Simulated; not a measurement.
All-electron atom: the tin ion Sn34+ in [Ne] 3s2 3p4. All-electron calculation, scalar-relativistic Kohn-Sham, r2SCAN, spin-polarised, spherical densities, finite nucleus; open shells are filled with parallel spins first (spin-orbit coupling, left out, can overturn this in heavy ions); meta-GGA in the generalised Kohn-Sham scheme; Fermi nuclear charge, rms radius 4.6519 fm. Program: a radial shooting solver on a logarithmic mesh with Libxc functionals.

Unscreened Slater integrals over Kohn-Sham orbitals (hartree). They are taken over the spin-up orbitals.

integral     value
F0(3p,3p)   3.0306
F2(3p,3p)   1.5271
F0(3p,3s)   2.9810
G1(3p,3s)   1.9327
F0(3p,2p)   4.0097
F2(3p,2p)   1.0141
G0(3p,2p)  0.40365
G2(3p,2p)  0.44422
F0(3s,3s)   2.9414
F0(3s,2p)   3.8536
G1(3s,2p)  0.39572
F0(2p,2p)   8.4313
F2(2p,2p)   4.0070

Derived for the open shells (J is the average intra-shell exchange parameter used in DFT+U). 3p: J = F2/5 = 0.3054 hartree.

Run time: the calculation behind this took 0.08 s on one thread (processor not recorded).
